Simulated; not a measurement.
[Mn(H2O)(CN)5]- (C₅H₂MnN₅O⁻), relaxed as a doublet with UKS PBE-D4/def2-SVP, starting from the PBE-D4/def2-SVP geometry of the charge -1 quartet. Force threshold 0.03 eV/Å.

The charge -1 doublet is spin-contaminated (final ⟨S²⟩ up to 1.76, 0.75 for a pure state). At PBE-D4/def2-SVP a quartet of charge -1 lies 0.83 eV below the doublet, each at its own geometry.

Start:

```xyz
14

Mn   -0.184    0.164   -0.112
O     1.817   -0.568    0.201
H     1.651   -1.520    0.015
H     1.835   -0.518    1.183
C    -2.000    0.698   -0.285
N    -3.132    1.024   -0.385
C     0.121    0.207   -2.056
N     0.356    0.204   -3.213
C    -0.298    0.026    1.876
N    -0.176   -0.113    3.043
C     0.450    2.019    0.067
N     0.881    3.112    0.192
C    -0.627   -1.778   -0.238
N    -0.694   -2.956   -0.289
```

```
step  energy (eV)  largest force component (eV/Å)  SCF passes
   1  -45996.6875                           0.476         106
   2  -45996.6978                           0.216          46
   3  -45996.7007                           0.060          34
   4  -45996.7009                           0.025          43
```

Force components are those of the run's own axes.

End:

```xyz
14

Mn   -0.199    0.171   -0.115
O     1.815   -0.552    0.190
H     1.655   -1.504    0.002
H     1.836   -0.506    1.172
C    -1.997    0.695   -0.283
N    -3.132    1.019   -0.384
C     0.123    0.196   -2.038
N     0.363    0.188   -3.197
C    -0.302    0.020    1.856
N    -0.183   -0.120    3.024
C     0.452    1.999    0.075
N     0.891    3.091    0.204
C    -0.626   -1.759   -0.228
N    -0.696   -2.938   -0.277
```

By distances, no bond broke or formed. The bond that changes most is Mn1–C5, from 1.90 to 1.88 Å (atoms count from 1).

No frequencies were taken in this run, so the end may be a saddle point.

It took 32 s on 2 threads of AMD EPYC 7R13 on a shared host and a share (18 GiB) of an NVIDIA H100 80GB HBM3.
